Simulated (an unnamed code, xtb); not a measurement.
**C2H7FSi3: 5 structures ranked**

5 gas-phase structures of C2H7FSi3, from a drawn sample of its isomers (lower ones may exist). Each was relaxed with GFN2-xTB; where two conformers were screened, the lower at r2SCAN-D4/def2-SVP is listed:

A. `C#C[SiH2][Si@@H](F)[SiH3]`, a singlet
B. `C#C[SiH2][SiH2][SiH2]F`, a singlet
C. `C#C[Si@@H]([SiH3])[SiH2]F`, a singlet
D. `C#C[Si](F)([SiH3])[SiH3]`, a singlet
E. `C#C[Si@@H](F)[SiH2][SiH3]`, a singlet

**Question.** Estimate their order in r2SCAN-D4/def2-SVP energy at these geometries, lowest first.

**Answer.** Calculated order at r2SCAN-D4/def2-SVP: E (0.000), D (0.099), B (0.149), C (0.161), A (0.242) eV. Less than 1 kcal/mol parts B and C, so the order within that pair means little.

Energies above the lowest of each column, in eV; the last columns are at B3LYP/def2-SVP geometries:

| structure | GFN2-xTB | HF/STO-3G | r2SCAN-D4/def2-SVP | B3LYP/def2-SVP | CCSD(T)/def2-SVP + ΔMP2/def2-TZVPP |
| --- | --- | --- | --- | --- | --- |
| E | 0.160 | 0.000 | 0.000 | 0.000 | 0.000 |
| D | 0.124 | 0.073 | 0.099 | 0.074 | 0.097 |
| B | 0.035 | 0.161 | 0.149 | 0.087 | 0.077 |
| C | 0.000 | 0.160 | 0.161 | 0.093 | 0.078 |
| A | 0.054 | 0.194 | 0.242 | 0.163 | 0.173 |

CCSD(T)/def2-SVP + ΔMP2/def2-TZVPP puts E lowest; GFN2-xTB picks C. CCSD(T)/def2-SVP + ΔMP2/def2-TZVPP orders those it was run on as E (0.000), B (0.077), C (0.078), D (0.097), A (0.173) eV. Less than 1 kcal/mol parts B and C; C and D, so the order within those pairs means little. Flexible structures stand in one conformer each, not always the lowest. E keeps a small imaginary mode. ΔMP2 is the change of the MP2 energy from the smaller to the larger basis.

Over these structures GFN2-xTB departs from r2SCAN-D4/def2-SVP by 0.119 eV on average once a common shift is removed. The r2SCAN-D4/def2-SVP energy: about 2.6 s on a shared host (unnamed code).

Hardware used for the timed runs behind this: 2 threads of Intel Xeon Platinum 8259CL (Skylake/Cascade Lake). The machines were shared with other jobs. The unnamed code was a development build.
